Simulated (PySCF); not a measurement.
Values are calculated unless marked as measured or tabulated.
**SiGe2H8NO**

The system: SiGe2H8NO, a small molecule (built as: Ge site whose three back bonds go to SiH3, GeH3, OH; end group NH); neutral, doublet. The structure, one conformer, was relaxed in the gas phase by PBE0-D3(BJ)/def2-SVP. No frequency run checks that it is a minimum.

SMILES: [NH][Ge]([OH])([SiH3])[GeH3]

Coordinates in Å:
```
Ge1     0.542    0.025   -0.195
Si2     0.217   -0.906    1.984
Ge3    -1.458    1.022   -1.182
O4      1.792    1.287    0.003
N5      1.230   -1.187   -1.409
H6     -0.851   -1.950    1.903
H7      1.485   -1.525    2.470
H8     -0.218    0.169    2.925
H9     -1.108    1.676   -2.530
H10    -2.037    2.089   -0.236
H11    -2.524   -0.067   -1.417
H12     2.367    1.319   -0.772
H13     0.572   -1.970   -1.538
```

EPR values by unrestricted B3LYP, IGLO-III on N O Si, def2-TZVP-core on Ge, pcH-1 on H (-core: s and p functions uncontracted, three tight s functions added).

Predict g and the largest hyperfine couplings. Where does the spin sit?

g = 2.0027, 2.0036, 2.0092. The spin sits on N5 (96 %, bonded to 1 Ge + 1 H) by Mulliken populations.
```
atom  isotope  isotropic (MHz)  dipolar, principal values (MHz)
  N5      14N             26.2               -40.2, -38.5, 78.7
 H13       1H            -53.3                -48.4, -8.5, 56.9
 Si2     29Si            -53.2                  -13.7, 6.8, 6.9
 Ge3     73Ge            -27.9                   -7.0, 3.4, 3.6
 H10       1H             20.8                  -1.3, -0.2, 1.5
 Ge1     73Ge             21.2                   -0.9, 0.0, 1.0
```

How do the isotropic couplings move with BHandHLYP?

N5 26.2 to 36.7 MHz, H13 -53.3 to -64.1 MHz, Si2 -53.2 to -44.5 MHz, Ge3 -27.9 to -23.4 MHz.

Hyperfine couplings lack scalar relativity, which matters from Cu on.

Of two timed runs behind this (inputs of 13 atoms), the shorter needed 8 min of wall time and the longer 8.7 min, on one thread of Arm Neoverse V1. The hosts were shared with other jobs, which can slow a run.
